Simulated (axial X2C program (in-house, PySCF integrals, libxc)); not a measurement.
Estimating the spin–orbit splitting of the π levels of NhBr

All values were computed with an in-house relativistic program for diatomic molecules. Spin-free means the one-electron spin-free X2C Hamiltonian; two-component (2c) means X2C with spin–orbit coupling and atomic mean-field two-electron Coulomb and Gaunt terms, so the difference of the two also holds small scalar two-electron terms. Basis: Nh dyall-cv3z [14s16p11d8f1g], Br dyall-cv3z [8s9p6d4f1g] (cores contracted in-house); Gaussian nuclei, density fitting, unrestricted open shells. Masses: Nh 286 u (mass number), Br 78.918 u.

Hartree–Fock at 2.694 Å, closed shell. Valence p splittings ε(p3/2) − ε(p1/2) of spherical Dirac–Hartree–Fock atoms with fractionally filled p shells: Br 4p 0.555 eV.

```csv
"filled π level (eV), spin-free",Br p share,Nh p share
-9.74,0.94,0.03
```

In first order a p shell splits by 3ζ/2 and a π orbital by ζ. Estimate the splitting of each π level from the shares.

level -9.74 eV: (2/3) × (0.94 × 0.555) = 0.35 eV.

The two-component Hartree–Fock calculation gives:

```
ε(ω = 1/2) (eV)  σ share of it  ε(ω = 3/2) (eV)  splitting (eV)  estimate (eV)
        -10.557           0.12          -10.137            0.42           0.35
```

The estimate leaves out the mixing of π1/2 with σ1/2 levels, which pushes the ω = 1/2 spinor up or down, the d and f parts of the orbital, small shares of the strongly split outer-core p shell of a metal, the Gaunt term (absent from the atomic values), and the change of the atomic p orbitals with charge; Löwdin shares depend on the basis.

Time and hardware: 3 timed runs behind this (inputs of 2 atoms) needed 5.2 to 96 s of wall time each, on one thread of Arm Neoverse V2. The hosts were shared with other jobs, which can slow a run.
